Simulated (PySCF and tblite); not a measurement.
3 regioisomers of C₅H₅NO₃:

```tsv
isomer	SMILES
A	[CH3:1][C:2](=[O:3])[O:4][c:5]1[cH:6][cH:7][n:8][o:9]1
B	[CH3:1][C:2](=[O:3])[O:4][c:5]1[cH:6][n:7][o:8][cH:9]1
C	[CH3:1][C:2](=[O:3])[O:4][c:5]1[cH:6][cH:7][o:8][n:9]1
```

Computed spectrum of one of them (conformer average at 298.15 K; GFN1-xTB geometries, energies CAM-B3LYP/pcSseg-1 (IEF-PCM, chloroform), level shift 0.2 (D3(BJ) added where defined), GIAO shieldings CAM-B3LYP/pcSseg-1 (IEF-PCM, chloroform), level shift 0.2; references on GFN2-xTB geometries), in ppm: ¹H (against TMS): 8.66 (1H), 6.95 (1H), 2.61 (3H). ¹³C (against TMS): 181.1 (1C), 177.8 (1C), 164.8 (1C), 97.7 (1C), 25.7 (1C). Of the H, only those on carbon are given.

Q: Which isomer is it?

A: A. Signals are matched in order of shift, without assignment. After a straight-line scaling (slope 0.85 to 1.15) of computed carbon shifts, the largest errors are A 3.0 ppm (at 164.8), B 49.7 ppm (at 97.7), C 8.3 ppm (at 97.7). Assigned: ¹H (against TMS): 8.66 (H7, 1H), 6.95 (H6, 1H), 2.61 (H1, 3H). ¹³C (against TMS): 181.1 (C5), 177.8 (C2), 164.8 (C7), 97.7 (C6), 25.7 (C1). For comparison, at another level (GFN2-xTB geometries, energies PBE0/pcSseg-1 (D3(BJ) added where defined), GIAO shieldings PBE0/pcSseg-1) the isomers give: A: ¹H (against TMS): 8.25 (H7, 1H), 6.77 (H6, 1H), 2.41 (H1, 3H). ¹³C (against TMS): 176.3 (C5), 170.0 (C2), 155.1 (C7), 94.6 (C6), 23.5 (C1). ¹⁵N (against NH3): 394.8 (N8). B: ¹H (against TMS): 9.57 (H9, 1H), 8.39 (H6, 1H), 2.35 (H1, 3H). ¹³C (against TMS): 172.8 (C2), 155.2 (C9), 145.5 (C6), 143.3 (C5), 23.4 (C1). ¹⁵N (against NH3): 413.8 (N7). C: ¹H (against TMS): 8.47 (H7, 1H), 7.60 (H6, 1H), 2.41 (H1, 3H). ¹³C (against TMS): 173.2 (C5), 172.8 (C2), 165.5 (C7), 105.8 (C6), 24.2 (C1). ¹⁵N (against NH3): 390.3 (N9).

Unscaled ¹⁵N shifts at such levels can be off by tens of ppm; differences between conformers or isomers are more reliable. Shifts are unscaled: against experiment ¹³C can be off by 15 ppm or more and ¹H by 0.8 ppm. At least one structure keeps an imaginary mode at the tight-binding level. The search found a single conformer for at least one isomer; other rotamers may be missing.


¹⁵N shifts are against a computed isolated NH3 molecule, about 20 ppm from the liquid.

The run behind this (14 atoms in its input) took 5.2 min on one thread of Arm Neoverse N1, with a peak memory of 0.98 GiB. The host was shared, so the time is rough.
